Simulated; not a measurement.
Gas-phase electronic energies from the program, PBE0-D4/def2-TZVP geometries. CCSD(T)/CBS adds triple-zeta CCSD(T) − MP2 to the extrapolated MP2 energy (def2 sets, frozen cores). This one scheme is used for every species. Functionals use def2-TZVPP. For Br outer-core shells are correlated without core-valence functions, which leaves a few kJ/mol of doubt a bond. Scalar relativity is left out up to krypton. Each species was taken in one conformer, which may not be the lowest.

Consider the cleavage of the B–Si bond: `C[SiH2]BBr` + NH₃ → `NBBr` + `C[SiH3]`.

`C[SiH2]BBr`:

Z-matrix (Å, degrees):
```
C
Si 1 1.871
H 1 1.092 2 110.7
H 1 1.092 2 111.0 3 -120.3
H 1 1.092 2 110.7 3 119.4
B 2 2.012 1 114.0 3 -59.7
H 2 1.494 1 110.7 3 179.3
H 2 1.494 1 110.6 3 61.4
Br 6 1.904 2 120.7 1 -0.2
H 6 1.193 2 124.5 1 179.9
```

NH₃:

Cartesian coordinates in Å:
```
N 0.075 0.118 -0.245
H -0.931 0.082 -0.139
H 0.416 -0.832 -0.164
H 0.439 0.633 0.547
```

`NBBr`:

Cartesian coordinates in Å:
```
N 0.252 0.454 -0.583
B -0.357 -0.244 0.440
Br 0.585 -1.692 1.301
H -0.204 1.214 -1.057
H 1.180 0.249 -0.916
H -1.455 0.019 0.815
```

`C[SiH3]`:

Cartesian coordinates in Å:
```
C 0.455 -0.594 0.644
Si -0.407 0.532 -0.576
H 0.412 -0.178 1.653
H 1.505 -0.727 0.375
H -0.018 -1.579 0.663
H -1.837 0.713 -0.206
H -0.350 -0.039 -1.950
H 0.240 1.872 -0.602
```

CCSD(T)/CBS gives -1.57 eV.

**Question.** Another level gave -1.69 eV. Which?
A. B2PLYP/def2-TZVPP
B. PBE-D4/def2-TZVPP
C. HF/def2-TZVPP
D. CCSD/def2-TZVPP

**Answer.** A. B2PLYP -1.69, CCSD/def2-TZVPP -1.62, PBE-D4 -1.55, HF/def2-TZVPP -1.77 eV.

Largest T1 diagnostic among the species: 0.011.

In def2-TZVPP, CCSD(T) changes the Hartree–Fock value by +0.16 eV (the triples alone add +0.02 eV) and MP2 changes it by +0.10 eV. The D4 term adds +0.05 eV with B3LYP and +0.03 eV with PBE0; it sums over pairs of atoms, weighted by their polarisabilities, and B3LYP, whose exchange is more repulsive, gets the larger term. From PBE to PBE0 (25 % exact exchange), in def2-TZVPP and without D4, ΔE moves by −0.04 eV.

B3LYP here is the variant with VWN-RPA as its local correlation; programs differ in this.

CCSD(T)/CBS has its own doubt, a few kJ/mol and more with outer-core shells, so smaller differences from it don't rank the levels.

Wall times of runs on species here (4 to 10 atoms): PBE0-D4/def2-TZVPP single point (4 runs), 0.46 to 2.5 s each; PBE-D4/def2-TZVPP single point (4 runs), 0.75 to 2 s each; PBE0-D4/def2-TZVP relaxation (4 runs), 2.4 to 27 s each; CCSD(T)/def2-TZVPP single point (4 runs), 1.6 to 68 s each; PBE0-D4/def2-TZVP vibrational analysis (3 runs), 7.5 to 47 s each. They ran on 2 to 4 threads of various AMD EPYC, Arm Neoverse and Intel Xeon processors (where recorded). Some hosts were shared, so the times are rough. The program was a development build.
